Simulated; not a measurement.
`F[Si](F)(F)S[Si](F)(F)F` + HBr → `F[Si](F)(F)Br` + `F[Si](F)(F)S` at 500 K and 1 bar (ligand exchange at the Si–S bond).

Isolated molecules relaxed with PBE0-D4/def2-TZVP; ΔE leaves out vibrations. CBS: MP2 limit from def2 TZ/QZ plus the TZ coupled-cluster correction, frozen cores. For Br outer-core shells are correlated without core-valence functions, which leaves a few kJ/mol of doubt a bond. Scalar relativity is left out up to krypton. One conformer a species, not always the lowest.

```
                  species  CCSD(T)/CBS energy (Eh)  H − E (kJ/mol)  S (J/(mol·K))
`F[Si](F)(F)S[Si](F)(F)F`              -1575.17999           122.2          521.8
                      HBr              -2573.91920            30.5          213.7
          `F[Si](F)(F)Br`              -3162.03492            62.9          364.4
           `F[Si](F)(F)S`               -987.07717            89.2          382.7
```

H − E and S are ideal-gas, rigid-rotor, harmonic terms from PBE0-D4/def2-TZVP, for one conformer and one mirror image of each species. 1 Eh = 2625.50 kJ/mol, R = 8.31446 J/(mol·K).

Problem. By hand: ΔE, ΔH, ΔS and ΔG.

Solution. ΔE = (-3162.03492) + (-987.07717) − (-1575.17999) − (-2573.91920) = -0.01290 Eh = -33.9 kJ/mol. Δ(H − E) = 62.9 + 89.2 − 122.2 − 30.5 = -0.6, so ΔH = -34.5 kJ/mol. ΔS = 364.4 + 382.7 − 521.8 − 213.7 = 11.6 J/(mol·K). ΔG = -34.5 − 500 × (11.6)/1000 = -40.3 kJ/mol.

Problem. By hand: the equilibrium constant, and the temperature at which ΔG would vanish if ΔH and ΔS stayed fixed.

Solution. log₁₀ K = −ΔG/(RT ln 10) = 4.2. ΔH and −TΔS have one sign here, so there is no such temperature.

The number of gas molecules stays the same, so ΔS is small and ΔH decides. A doubt of 5 kJ/mol in ΔE shifts log₁₀ K by 0.5 here. Other conformers and mirror images would add mixing entropy, several J/(mol·K) or more a flexible species. Modes under 60 cm⁻¹, often nearly free rotors, make the harmonic entropy too high. These are equilibria of isolated gas molecules and say nothing of rates. Largest T1 diagnostic: 0.012 (customary marks: 0.02 for closed shells, 0.045 for open ones).

ΔS is within the doubt of such terms, so its sign, and with it that verdict, could turn.

Wall-clock times of runs on species here (2 to 9 atoms): PBE0-D4/def2-TZVP relaxation (4 runs), 2.5 to 63 s each on 2 to 3 threads, plus one NVIDIA H100 GPU for one of the runs; PBE0-D4/def2-TZVP vibrational analysis (4 runs), 3.5 s to 2.6 min each on 2 to 3 threads, plus one NVIDIA H100 GPU for one of the runs. The processor was AMD EPYC 7R13 (where recorded). Some hosts and some GPUs were shared, so the times are rough. The program was a development build.
